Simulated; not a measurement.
C7H21N3Si⁺, that is SiMe(NMe2)3 with one electron fewer. The state is a doublet with charge 1. Geometry r2SCAN-D4/def2-SVP, that of the neutral singlet; atoms count from 1.

Cartesian coordinates in Å:
```
Si 0.380 0.177 -0.300
C 1.767 0.819 -1.394
H 2.740 0.394 -1.099
H 1.852 1.917 -1.332
H 1.598 0.559 -2.452
N 0.503 -1.556 -0.160
C 0.217 -2.280 1.056
C 0.675 -2.404 -1.316
H -0.721 -2.873 0.989
H 0.113 -1.581 1.899
H 1.029 -2.994 1.304
H 0.914 -1.806 -2.209
H 1.500 -3.131 -1.171
H -0.238 -2.995 -1.550
N -1.158 0.592 -1.006
C -2.314 -0.272 -0.958
C -1.447 1.926 -1.480
H -3.105 0.111 -0.277
H -2.025 -1.274 -0.609
H -2.780 -0.382 -1.959
H -0.530 2.534 -1.522
H -1.884 1.911 -2.499
H -2.169 2.462 -0.826
N 0.506 0.894 1.283
C 1.755 0.927 2.009
C -0.636 1.292 2.071
H 1.971 1.941 2.403
H 2.595 0.638 1.358
H 1.759 0.234 2.879
H -1.549 1.264 1.458
H -0.798 0.632 2.951
H -0.521 2.324 2.462
```

Problem. Estimate the Mulliken populations of the heavy atoms from the PBE0/def2-SVP orbitals of the program.

Solution. 
```json
{"atom": "Si1", "charge (e)": "0.78", "spin (α − β)": "-0.06"}
{"atom": "C2", "charge (e)": "-0.33", "spin (α − β)": "0.07"}
{"atom": "N6", "charge (e)": "-0.50", "spin (α − β)": "0.29"}
{"atom": "C7", "charge (e)": "0.04", "spin (α − β)": "-0.02"}
{"atom": "C8", "charge (e)": "0.04", "spin (α − β)": "-0.01"}
{"atom": "N15", "charge (e)": "-0.50", "spin (α − β)": "0.28"}
{"atom": "C16", "charge (e)": "0.04", "spin (α − β)": "-0.02"}
{"atom": "C17", "charge (e)": "0.04", "spin (α − β)": "-0.01"}
{"atom": "N24", "charge (e)": "-0.50", "spin (α − β)": "0.28"}
{"atom": "C25", "charge (e)": "0.04", "spin (α − β)": "-0.01"}
{"atom": "C26", "charge (e)": "0.04", "spin (α − β)": "-0.02"}
```
Mulliken values depend strongly on the basis.

Problem. Where does the spin sit?

Solution. Summed by element: Si -0.06, C -0.03, H 0.24, N 0.86, of 1 unpaired in all. Largest on single atoms: N6 0.29, N24 0.28, N15 0.28.

Problem. And the Mayer bond orders between heavy atoms (over 0.3)?

Solution. Si1–C2 1.04 (1.88 Å); Si1–N6 1.00 (1.74 Å); Si1–N15 1.00 (1.74 Å); Si1–N24 1.00 (1.74 Å); N6–C7 0.97 (1.44 Å); N6–C8 0.97 (1.44 Å); N15–C16 0.97 (1.44 Å); N15–C17 0.97 (1.44 Å); N24–C25 0.97 (1.44 Å); N24–C26 0.97 (1.44 Å).
